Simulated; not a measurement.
cis-Sn(NCMe)2Cl4 (C₄H₆Cl₄N₂Sn) was relaxed with PBE-D4 (def2-SVP) in these states: charge +1 doublet, neutral singlet. The geometries follow in no particular order.

In the def2 sets Sn takes a core potential; there is no spin–orbit coupling.

A:

```
atom    x (Å)    y (Å)    z (Å)
 Sn1  -0.2614   1.6232  -1.0680
  N2   1.1678   0.8040   0.5242
  C3   2.0075   0.6134   1.3112
  C4   3.0490   0.3811   2.2849
  H5   3.7001   1.2771   2.3508
  H6   3.6632  -0.4912   1.9821
  H7   2.6005   0.1855   3.2801
 Cl8  -1.9871   2.0690  -2.7024
  N9  -1.2272  -0.4339  -0.7772
 C10  -1.8804  -1.4000  -0.7987
 C11  -2.6918  -2.5948  -0.8284
 H12  -3.5156  -2.4644  -1.5601
 H13  -3.1253  -2.7834   0.1748
 H14  -2.0742  -3.4651  -1.1300
Cl15   1.0661   3.6442  -1.0441
Cl16   1.1573   0.6162  -2.7241
Cl17  -1.6484   2.4192   0.7249
```

B:

```
atom    x (Å)    y (Å)    z (Å)
 Sn1  -0.8717   0.7633  -0.4562
  N2   1.0185  -0.5877  -1.3172
  C3   1.4670  -0.7564  -2.3830
  C4   1.9628  -0.9119  -3.7352
  H5   1.3246  -0.2905  -4.3977
  H6   1.8996  -1.9695  -4.0583
  H7   3.0119  -0.5647  -3.8120
 Cl8  -2.5924   1.9239   0.7358
  N9  -0.2368  -0.1159   1.7493
 C10  -0.5432  -0.0625   2.8745
 C11  -0.9727   0.0462   4.2540
 H12  -1.8426   0.7339   4.2910
 H13  -0.1605   0.4575   4.8850
 H14  -1.2779  -0.9432   4.6475
Cl15  -1.1957   1.4115  -2.7436
Cl16  -1.9291  -1.3765  -0.5770
Cl17   0.9382   2.2427   0.0430
```

Judge from the bond lengths which geometry belongs to which state (an estimate).

A is the charge +1 doublet (Sn1–N2 2.291 Å, Sn1–N9 2.291 Å, Sn1–Cl8 2.418 Å); B is the neutral singlet (Sn1–N2 2.478 Å, Sn1–N9 2.458 Å, Sn1–Cl8 2.393 Å).

At PBE-D4/def2-SVP the gap within one spin of the relaxed charge 1 doublet nearly closes, so an electron or hole may be smeared out by delocalisation error. The name describes the singlet; other states may take another shape.

Of two timed runs behind this (PBE-D4/def2-SVP relaxation; inputs of 17 atoms), the shorter needed 31 s of wall time and the longer 65 s, on one NVIDIA H100 GPU, with 2 threads of AMD EPYC 7R13. Launch command: `dft run in.yaml --threads 2 --pin off --events-out ev --progress --plain --max-ram 32768MiB --backend cuda --devices 0, --max-vram 18GiB`. The hosts and some GPUs were shared, so the times are rough. The program was a development build.
